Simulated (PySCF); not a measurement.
# Spin states and ions at one geometry of ThOS

PySCF 2.14.0, RKS TPSS, Th Stuttgart RSC 1997 with ECP60, O def2-SVP, S def2-SVP; non-relativistic Hamiltonian with scalar-relativistic core potentials where named; density fitting; no spin-orbit coupling; singlets restricted, open shells unrestricted. The geometry is relaxed for charge 0, singlet, vacuum:

```xyz
3

Th    0.0573    0.6375    0.2405
O    -0.0519   -0.5778    1.6678
S    -0.0334   -0.3723   -1.9963
```

Energies count from the relaxed state; an electron taken off or put on is at rest in vacuum. Charges and spins are Mulliken's.

Problem. Order these states by energy, lowest first.
A. charge +1, doublet, vacuum
B. charge -1, doublet, vacuum
C. charge 0, triplet, vacuum
D. charge 0, singlet, vacuum

Solution. B (-1.24 eV), D (0.00 eV), C (2.03 eV), A (8.08 eV).

Problem. How do charge and spin on the first atom follow?

Solution. 
```tsv
state	spin squared	charge on Th1 (e)	spin on Th1 (e)	dipole about the centre of mass (D)
charge 0, singlet, vacuum	0.00	0.73	0.00	7.52
charge 0, triplet, vacuum	2.00	0.55	1.11	3.65
charge +1, doublet, vacuum	0.75	1.32	0.07	5.12
charge -1, doublet, vacuum	0.75	-0.10	1.04	4.76
```

With an electron taken off (doublet) the charges change, summed by element, by Th +0.59 e, O +0.09 e, S +0.32 e. The vertical ionisation energy is 8.08 eV, against −ε(HOMO) = 5.06 eV of the relaxed state. The level lies 3.0 eV too high, as is usual for semilocal functionals and global hybrids, which keep a self-interaction error.

With an electron put on (doublet) the charges change, summed by element, by Th -0.83 e, O -0.04 e, S -0.13 e. The vertical electron affinity is 1.24 eV, against −ε(LUMO) = 3.11 eV of the relaxed state. The basis has no diffuse functions, which an added electron needs. The added electron's level lies above zero.

Open shells may have lower solutions than those found.

No frequency check is given that shows the relaxed geometry to be a minimum.

Timing: 5 timed runs behind this (inputs of 3 atoms) took 13 s to 2.3 min of wall time each (median 29 s), on 2 threads of Intel Xeon Platinum 8259CL (Skylake/Cascade Lake). The hosts were shared with other jobs, which can slow a run.
